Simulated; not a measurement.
def2 core potentials replace the inner electrons of Sn.

Calculation: frozen-core CCSD(T)/def2-SVP // B3LYP-D3(BJ)/def2-SVP run with an electronic-structure code.

Input:
```yaml
crystal:
  periodic: [false, false, false]
  atoms:
    - { symbol: Sn, position_ang: [0.695492, 0.69583, 0.69509] }
    - { symbol: Sn, position_ang: [0.714272, -1.7085, -1.721533] }
    - { symbol: Sn, position_ang: [-1.722633, 0.714214, -1.707773] }
    - { symbol: Sn, position_ang: [-1.707912, -1.721754, 0.715913] }
    - { symbol: O, position_ang: [1.739168, -0.495635, -0.508375] }
    - { symbol: O, position_ang: [-0.508431, 1.739301, -0.496089] }
    - { symbol: O, position_ang: [-0.495259, -0.507484, 1.739755] }
    - { symbol: O, position_ang: [-2.725452, -0.502359, -0.488363] }
    - { symbol: O, position_ang: [-0.489601, -2.725304, -0.501139] }
    - { symbol: O, position_ang: [-0.503136, -0.490332, -2.724838] }
    - { symbol: H, position_ang: [1.692845, -2.684232, -2.708387] }
    - { symbol: H, position_ang: [-2.70988, 1.692588, -2.683304] }
    - { symbol: H, position_ang: [-2.683056, -2.708417, 1.695259] }
    - { symbol: C, position_ang: [1.971222, 1.970917, 1.968978] }
    - { symbol: F, position_ang: [2.743003, 2.766507, 1.219076] }
    - { symbol: F, position_ang: [2.767255, 1.221625, 2.74089] }
    - { symbol: F, position_ang: [1.222101, 2.743135, 2.764842] }
basis:
  gaussian: { orbitals: def2-SVP }
correlation:
  method: ccsd_t
```

Output:

```
Functional definition: HF
2817 factors; integrals over basis functions are off by at most 5.5e-4 eV
mean field evaluation 1: about -44606.7723 eV, gradient 9.6e1 eV
mean field evaluation 2: about -44607.2846 eV, gradient 9.7e1 eV
mean field evaluation 4: about -44626.0074 eV, gradient 5.4e0 eV
mean field evaluation 8: about -44626.2065 eV, gradient 9.1e-1 eV
mean field evaluation 16: about -44606.7731 eV, gradient 9.6e1 eV
mean field -44626.20834875 eV, -1639.9829080862 hartree, gradient 1.9e-6 eV, S^2 0.000000; 0 other end points of the search recorded, 0 dependent functions left out
26 core orbitals not correlated
reference -44626.20834875 eV, -1639.9829080862 hartree; 60, 60 occupied and 173, 173 virtual orbitals, 2817 factors
second order -60.88198111 eV of doubles, -0.00000000 eV of singles
cycle   1  -58.98185087 eV  change     1.9e0 eV  update   2.5e-1
cycle   2  -60.85249734 eV  change    -1.9e0 eV  update   8.4e-2
cycle   3  -61.37538718 eV  change   -5.2e-1 eV  update   4.1e-2
cycle   4  -61.35325232 eV  change    2.2e-2 eV  update   1.0e-2
cycle   5  -61.33795230 eV  change    1.5e-2 eV  update   4.7e-3
cycle   6  -61.34083973 eV  change   -2.9e-3 eV  update   1.7e-3
cycle   7  -61.34087072 eV  change   -3.1e-5 eV  update   6.3e-4
cycle   8  -61.34017529 eV  change    7.0e-4 eV  update   2.1e-4
cycle   9  -61.34011603 eV  change    5.9e-5 eV  update   6.5e-5
perturbative correction -1.88899939 eV, -0.0694194472 hartree
Total energy: -44689.43746417 eV, -1642.3065352198 hartree
```

Cost: very roughly 2.4 core-hours.
